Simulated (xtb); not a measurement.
Intended: C4H12GeO4, charge +1, doublet, at a GFN2-xTB geometry (a state made from the parent by changing its charge; the spin is typed, not shown lowest), xtb with GFN2-xTB with ALPB(water).

Input for xtb:
```
$ xtb mol.xyz --gfn 2 --chrg 1 --uhf 1 --alpb water --json

# file mol.xyz
21

C    -0.85513469   -2.39736386   -1.34500677
O    -0.61226248   -1.01230050   -1.27899882
Ge    0.00000000    0.00000000   -0.00000000
O    -0.49832765    1.63148180   -0.35410778
C    -1.67529819    2.15005364   -0.92644339
O    -0.62638986   -0.63133520    1.49816796
C    -0.19686169   -0.48524951    2.83080031
O     1.73697999    0.01215390    0.13493863
C     2.72729457    0.73255974   -0.55935016
H    -1.61711855   -2.53317681   -2.12196376
H    -1.20340163   -2.80920433   -0.39789743
H     0.04495039   -2.92536068   -1.68113069
H    -2.42274453    2.34399118   -0.14822409
H    -2.09095230    1.49980038   -1.69606725
H    -1.39922740    3.12031997   -1.35666995
H     0.88802427   -0.43010566    2.91968300
H    -0.66091135    0.39812667    3.28491209
H    -0.57847750   -1.36166073    3.36838703
H     2.82071785    0.56776467   -0.82821231
H     2.40632965    1.73950962   -0.82571832
H     3.59482344    0.77451758    0.11024668
```

It wrote (shortened):

```
   ID    Z sym.   atoms
    1    6 C      1, 5, 7, 9
    2    8 O      2, 4, 6, 8
    3   32 Ge     3
    4    1 H      10-21

           -------------------------------------------------
          |                Calculation Setup                |
           -------------------------------------------------

           -------------------------------------------------
          |                 G F N 2 - x T B                 |
           -------------------------------------------------

      * Solvation model:               ALPB
        Solvent                        water
        Parameter file                 internal GFN2-xTB/ALPB
        Dielectric constant                8.0200E+01
        Reference state                gsolv [1 M gas/solution]
        Free energy shift                  1.0808E-03 Eh       6.7819E-01 kcal/mol
        Temperature                        2.9815E+02 K
        Density                            1.0000E+00 kg/L
        Solvent mass                       1.8000E+01 g/mol
        Interaction kernel             P16
        Born radius scaling (c1)           1.4744E+00
        Born radii integrator          GBOBC
        Born offset                        0.0000E+00 a0       0.0000E+00 AA
        H-bond correction              true
        Ion screening                  false
        Surface tension                    1.0000E-05 Eh       1.5569E+01 dyn/cm
        Grid points                               230 per atom

          ...................................................
          :                      SETUP                      :
          :.................................................:
          :  # basis functions                  54          :
          :  # atomic orbitals                  53          :
          :  # shells                           31          :
          :  # electrons                        55          :
          :  max. iterations                   250          :
          :  Hamiltonian                  GFN2-xTB          :
          :  restarted?                      false          :
          :  GBSA solvation                   true          :
          :  PC potential                    false          :
          :  electronic temp.          300.0000000     K    :
          :  accuracy                    1.0000000          :
          :  -> integral cutoff          0.2500000E+02      :
          :  -> integral neglect         0.1000000E-07      :
[...]
         :: total energy             -29.163336599198 Eh    ::
[...]
 ---------------------------------------------------------------------------
     1   6 C    3.862 --    11 H    0.972     2 O    0.966    12 H    0.943
                            10 H    0.910
     2   8 O    2.323 --     3 Ge   1.065     1 C    0.966
     3  32 Ge   4.343 --     4 O    1.067     2 O    1.065     6 O    1.060
                             8 O    1.028
     4   8 O    2.282 --     3 Ge   1.067     5 C    0.963
     5   6 C    3.839 --    14 H    0.974     4 O    0.963    13 H    0.935
                            15 H    0.920
     6   8 O    2.277 --     3 Ge   1.060     7 C    0.962
     7   6 C    3.841 --    16 H    0.970     6 O    0.962    17 H    0.936
                            18 H    0.922
     8   8 O    2.331 --     3 Ge   1.028     9 C    1.006
     9   6 C    3.659 --     8 O    1.006    20 H    0.896    21 H    0.847
                            19 H    0.817
    10   1 H    0.938 --     1 C    0.910
    11   1 H    0.989 --     1 C    0.972
    12   1 H    0.970 --     1 C    0.943
    13   1 H    0.952 --     5 C    0.935
    14   1 H    0.991 --     5 C    0.974
    15   1 H    0.941 --     5 C    0.920
    16   1 H    0.988 --     7 C    0.970
    17   1 H    0.953 --     7 C    0.936
    18   1 H    0.943 --     7 C    0.922
    19   1 H    0.893 --     9 C    0.817
    20   1 H    0.948 --     9 C    0.896
    21   1 H    0.909 --     9 C    0.847
 ---------------------------------------------------------------------------

Topologies differ in total number of bonds
Writing topology from bond orders to xtbtopo.mol

molecular dipole:
                 x           y           z       tot (Debye)
 q only:        1.284       0.482      -0.125
   full:        1.212       0.471      -0.034       3.306
molecular quadrupole (traceless):
                xx          xy          yy          xz          yz          zz
 q only:        6.381       4.691      -2.155       0.510      -1.402      -4.226
  q+dip:        6.257       4.198      -1.790       0.553      -0.906      -4.468
   full:        6.201       4.507      -1.854       0.678      -0.945      -4.347

           -------------------------------------------------
          | TOTAL ENERGY              -29.163336599198 Eh   |
          | GRADIENT NORM              16.949220137797 Eh/α |
          | HOMO-LUMO GAP               5.505181045373 eV   |
           -------------------------------------------------

normal termination of xtb
```

Why isn't this the intended calculation, and what should change?

Atom 19 was placed far too close to atom 9. The run ends without an error, but with the wrong result: -29.16334 Eh against -32.49007 Eh for the correct input (3.33 Eh). Signs: gap 5.51 eV in place of 5.69 eV; gradient norm 16.949 Eh/bohr in place of 0.012 Eh/bohr. Mend: move it back to a bonding distance.
```diff
-H     2.82071785    0.56776467   -0.82821231
+H      3.03870549     0.18324283    -1.45555731
```
